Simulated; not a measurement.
Born–Oppenheimer molecular dynamics of ClFH7NSn (11 atoms, charge 0, multiplicity 1). It starts at the highest image of a converged band. Of that band: The top lies less than 8 meV above the higher end, about what the thresholds resolve: that end is a shoulder or a very shallow well. A vibrational analysis at the climbing image gives one clearly imaginary mode, 134i cm⁻¹: a first-order saddle point.

Theory: RKS LDA/def2-SVP.

- ensemble: NVE (velocity Verlet)
- time step: 0.5 fs
- steps asked: 200
- starting velocities drawn for: 100 K
- seed: 9333

Frames 1 fs apart, positions in Å, forces in eV/Å.

Velocities at 20.0 fs (Å/ps):

```
Sn 0.01 -0.20 -0.25
Cl 0.17 0.18 0.17
H 5.06 9.81 4.14
H -12.22 -0.33 4.74
H -9.67 3.32 3.56
H 4.32 -1.89 16.20
F 1.16 0.83 0.40
H 6.98 -7.89 -2.15
N -2.08 -0.36 -0.04
H -6.96 -1.66 -2.98
H 12.94 5.46 -7.27
```

```xyz
11
Properties=species:S:1:pos:R:3:forces:R:3 time_fs=20.0 energy_less_start_eV=0.051 T=56
Sn -0.748 0.983 -1.491 -0.38 -0.21 -0.03
Cl 1.235 -0.656 -1.216 0.04 -0.12 0.10
H -0.855 0.155 -2.996 0.00 -0.05 -0.16
H 0.232 2.361 -1.503 0.16 0.29 0.03
H -2.431 1.364 -1.187 0.14 0.04 -0.01
H -0.069 -0.246 1.212 -0.13 0.16 0.25
F -0.900 0.480 0.546 0.08 -0.03 0.05
H 1.119 -1.210 0.614 -0.13 0.23 0.75
N 0.698 -0.997 1.628 0.44 -0.25 -0.50
H 0.239 -1.814 2.055 -0.02 -0.05 -0.10
H 1.401 -0.621 2.293 -0.19 0.00 -0.38
11
Properties=species:S:1:pos:R:3:forces:R:3 time_fs=21.0 energy_less_start_eV=0.056 T=53
Sn -0.748 0.982 -1.491 -0.53 -0.20 0.13
Cl 1.235 -0.656 -1.215 0.06 -0.13 0.10
H -0.850 0.164 -2.993 -0.01 -0.10 -0.24
H 0.221 2.362 -1.498 0.22 0.35 0.03
H -2.440 1.367 -1.184 0.24 0.01 -0.04
H -0.065 -0.247 1.229 -0.17 0.20 0.11
F -0.899 0.481 0.547 0.07 -0.01 0.03
H 1.125 -1.216 0.615 -0.25 0.29 0.76
N 0.696 -0.997 1.628 0.71 -0.30 -0.37
H 0.232 -1.815 2.051 0.07 0.02 -0.07
H 1.413 -0.615 2.283 -0.39 -0.14 -0.44
11
Properties=species:S:1:pos:R:3:forces:R:3 time_fs=22.0 energy_less_start_eV=0.055 T=53
Sn -0.748 0.982 -1.492 -0.61 -0.16 0.25
Cl 1.235 -0.656 -1.215 0.06 -0.13 0.09
H -0.845 0.173 -2.992 -0.02 -0.14 -0.30
H 0.211 2.367 -1.493 0.24 0.37 0.03
H -2.447 1.371 -1.181 0.31 -0.02 -0.06
H -0.063 -0.246 1.248 -0.20 0.23 -0.03
F -0.898 0.482 0.547 0.06 0.00 0.04
H 1.129 -1.220 0.624 -0.31 0.31 0.63
N 0.695 -0.998 1.627 0.77 -0.34 -0.25
H 0.226 -1.817 2.047 0.14 0.08 -0.04
H 1.421 -0.611 2.270 -0.44 -0.20 -0.36
11
Properties=species:S:1:pos:R:3:forces:R:3 time_fs=23.0 energy_less_start_eV=0.048 T=59
Sn -0.748 0.982 -1.492 -0.61 -0.10 0.31
Cl 1.235 -0.656 -1.215 0.06 -0.11 0.08
H -0.841 0.180 -2.994 -0.03 -0.16 -0.33
H 0.204 2.375 -1.487 0.22 0.34 0.03
H -2.450 1.374 -1.178 0.35 -0.04 -0.07
H -0.063 -0.243 1.266 -0.22 0.24 -0.18
F -0.896 0.483 0.548 0.06 0.00 0.07
H 1.130 -1.221 0.638 -0.30 0.27 0.37
N 0.694 -0.999 1.627 0.60 -0.35 -0.13
H 0.221 -1.818 2.043 0.19 0.10 0.00
H 1.425 -0.609 2.253 -0.33 -0.18 -0.15
11
Properties=species:S:1:pos:R:3:forces:R:3 time_fs=24.0 energy_less_start_eV=0.045 T=62
Sn -0.748 0.982 -1.492 -0.54 -0.04 0.31
Cl 1.236 -0.655 -1.215 0.04 -0.08 0.06
H -0.836 0.185 -2.999 -0.03 -0.15 -0.31
H 0.199 2.386 -1.482 0.18 0.26 0.02
H -2.451 1.377 -1.176 0.36 -0.06 -0.08
H -0.065 -0.237 1.282 -0.21 0.21 -0.30
F -0.895 0.483 0.548 0.06 0.00 0.12
H 1.128 -1.220 0.657 -0.22 0.18 -0.02
N 0.693 -1.000 1.626 0.26 -0.29 -0.01
H 0.217 -1.818 2.038 0.21 0.06 0.06
H 1.426 -0.609 2.235 -0.10 -0.09 0.14
11
Properties=species:S:1:pos:R:3:forces:R:3 time_fs=25.0 energy_less_start_eV=0.051 T=56
Sn -0.748 0.981 -1.492 -0.41 0.04 0.26
Cl 1.236 -0.655 -1.214 0.02 -0.05 0.04
H -0.832 0.190 -3.006 -0.03 -0.11 -0.26
H 0.196 2.400 -1.476 0.11 0.14 0.02
H -2.448 1.379 -1.175 0.33 -0.07 -0.07
H -0.069 -0.230 1.295 -0.16 0.14 -0.40
F -0.894 0.484 0.549 0.06 -0.01 0.18
H 1.124 -1.216 0.674 -0.09 0.05 -0.48
N 0.693 -1.001 1.625 -0.17 -0.14 0.16
H 0.216 -1.817 2.034 0.20 -0.01 0.13
H 1.426 -0.609 2.218 0.15 0.02 0.44
11
Properties=species:S:1:pos:R:3:forces:R:3 time_fs=26.0 energy_less_start_eV=0.064 T=45
Sn -0.748 0.981 -1.492 -0.24 0.11 0.15
Cl 1.236 -0.655 -1.214 -0.01 -0.02 0.02
H -0.828 0.193 -3.017 -0.03 -0.07 -0.18
H 0.194 2.415 -1.470 0.03 0.01 0.01
H -2.442 1.381 -1.175 0.27 -0.07 -0.06
H -0.074 -0.222 1.305 -0.09 0.04 -0.47
F -0.892 0.485 0.549 0.06 -0.01 0.24
H 1.119 -1.213 0.688 0.04 -0.06 -0.89
N 0.693 -1.003 1.625 -0.50 0.09 0.37
H 0.217 -1.817 2.032 0.17 -0.10 0.19
H 1.428 -0.609 2.206 0.31 0.07 0.62
11
Properties=species:S:1:pos:R:3:forces:R:3 time_fs=27.0 energy_less_start_eV=0.072 T=39
Sn -0.749 0.981 -1.492 -0.06 0.17 0.02
Cl 1.236 -0.655 -1.214 -0.03 0.01 0.00
H -0.824 0.196 -3.029 -0.02 -0.01 -0.08
H 0.192 2.430 -1.463 -0.04 -0.12 0.00
H -2.433 1.382 -1.175 0.19 -0.07 -0.05
H -0.081 -0.213 1.310 -0.01 -0.08 -0.49
F -0.891 0.486 0.550 0.05 -0.01 0.29
H 1.115 -1.210 0.693 0.10 -0.12 -1.09
N 0.692 -1.004 1.624 -0.59 0.35 0.53
H 0.219 -1.817 2.031 0.14 -0.17 0.24
H 1.432 -0.609 2.199 0.28 0.04 0.63
11
Properties=species:S:1:pos:R:3:forces:R:3 time_fs=28.0 energy_less_start_eV=0.067 T=43
Sn -0.749 0.981 -1.492 0.12 0.22 -0.12
Cl 1.236 -0.655 -1.214 -0.04 0.02 -0.01
H -0.821 0.198 -3.042 -0.02 0.05 0.02
H 0.190 2.444 -1.457 -0.10 -0.24 -0.01
H -2.423 1.382 -1.175 0.08 -0.06 -0.02
H -0.087 -0.204 1.310 0.07 -0.19 -0.48
F -0.890 0.487 0.551 0.04 0.00 0.32
H 1.111 -1.207 0.687 0.05 -0.10 -0.98
N 0.691 -1.005 1.624 -0.40 0.57 0.55
H 0.223 -1.819 2.032 0.12 -0.20 0.25
H 1.439 -0.608 2.198 0.09 -0.07 0.48
11
Properties=species:S:1:pos:R:3:forces:R:3 time_fs=29.0 energy_less_start_eV=0.056 T=52
Sn -0.749 0.981 -1.493 0.29 0.25 -0.25
Cl 1.237 -0.655 -1.213 -0.06 0.03 -0.02
H -0.818 0.201 -3.055 -0.01 0.09 0.12
H 0.186 2.455 -1.451 -0.14 -0.33 -0.02
H -2.412 1.382 -1.176 -0.05 -0.05 0.00
H -0.093 -0.198 1.306 0.14 -0.28 -0.41
F -0.888 0.488 0.552 0.02 0.01 0.32
H 1.108 -1.206 0.673 -0.08 -0.02 -0.60
N 0.689 -1.006 1.625 -0.06 0.67 0.40
H 0.227 -1.823 2.036 0.12 -0.15 0.21
H 1.446 -0.608 2.202 -0.18 -0.21 0.24
11
Properties=species:S:1:pos:R:3:forces:R:3 time_fs=30.0 energy_less_start_eV=0.050 T=57
Sn -0.749 0.980 -1.493 0.43 0.26 -0.36
Cl 1.237 -0.655 -1.213 -0.06 0.02 -0.03
H -0.815 0.205 -3.067 0.00 0.13 0.21
H 0.182 2.464 -1.445 -0.15 -0.39 -0.03
H -2.401 1.381 -1.177 -0.17 -0.03 0.02
H -0.098 -0.194 1.298 0.19 -0.35 -0.31
F -0.887 0.488 0.553 0.00 0.03 0.30
H 1.104 -1.205 0.653 -0.23 0.07 -0.12
N 0.688 -1.006 1.625 0.25 0.62 0.17
H 0.233 -1.829 2.042 0.15 -0.05 0.14
H 1.452 -0.609 2.208 -0.40 -0.31 0.01
11
Properties=species:S:1:pos:R:3:forces:R:3 time_fs=31.0 energy_less_start_eV=0.051 T=56
Sn -0.750 0.980 -1.493 0.52 0.25 -0.43
Cl 1.237 -0.655 -1.213 -0.07 0.02 -0.04
H -0.811 0.210 -3.076 0.01 0.15 0.27
H 0.176 2.469 -1.440 -0.15 -0.41 -0.03
H -2.392 1.380 -1.177 -0.28 -0.02 0.04
H -0.100 -0.194 1.287 0.20 -0.37 -0.19
F -0.885 0.489 0.555 -0.02 0.04 0.26
H 1.098 -1.204 0.631 -0.32 0.15 0.31
N 0.686 -1.006 1.626 0.43 0.44 -0.09
H 0.241 -1.835 2.049 0.17 0.07 0.04
H 1.454 -0.614 2.214 -0.49 -0.32 -0.14
```

Of the whole run (100 fs, mean temperature of the second half 112 K): The conserved energy stayed within 0.06 meV per atom of its start (net change 0.021 meV per atom), so the integration is sound. A run of 0.1 ps of so small a system gives no equilibrium averages. The orbitals stay closed-shell, which can raise the energy where a bond breaks towards radicals; this wasn't checked here.

Run time: 4.5 min on 2 threads of Arm Neoverse V1, with other jobs on the host, peak memory 0.14 GiB.
